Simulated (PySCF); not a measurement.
Al(OH)2(NH2) (AlH4NO2), SMILES [OH][Al]([NH2])[OH]. Atoms are numbered in the order given.

```xyz
8

Al    -0.0024     0.0202     0.0000
O     -1.4142     0.9748     0.0000
H     -2.3228     0.6660     0.0000
O      1.5107     0.7999     0.0000
H      1.6114     1.7553     0.0000
N     -0.0070    -1.7466     0.0000
H      0.8404    -2.3054     0.0000
H     -0.8221    -2.3494     0.0000
```

Coordinates come from a B3LYP-D3(BJ)/def2-SVP optimisation. The values are those of a single conformer.

Calculation: PBE/def2-TZVPD (PySCF).

Mulliken values depend strongly on the basis, most of all with diffuse functions as here. Atomic charges (e):

```tsv
atom	meta-Löwdin	Mulliken	IAO
Al1	1.15	0.33	1.27
O2	(withheld)	-0.45	-0.83
H3	0.35	0.25	0.37
O4	(withheld)	-0.47	-0.82
H5	0.35	0.27	0.37
N6	(withheld)	-0.25	-0.90
H7	(withheld)	0.16	0.28
H8	(withheld)	0.15	0.27
```

Q: Complete the blanks. (Estimate from the structure and the level; the computed values follow.)

A: 
- O2, meta-Löwdin: -0.78
- O4, meta-Löwdin: -0.78
- N6, meta-Löwdin: -0.75
- H7, meta-Löwdin: 0.24
- H8, meta-Löwdin: 0.23
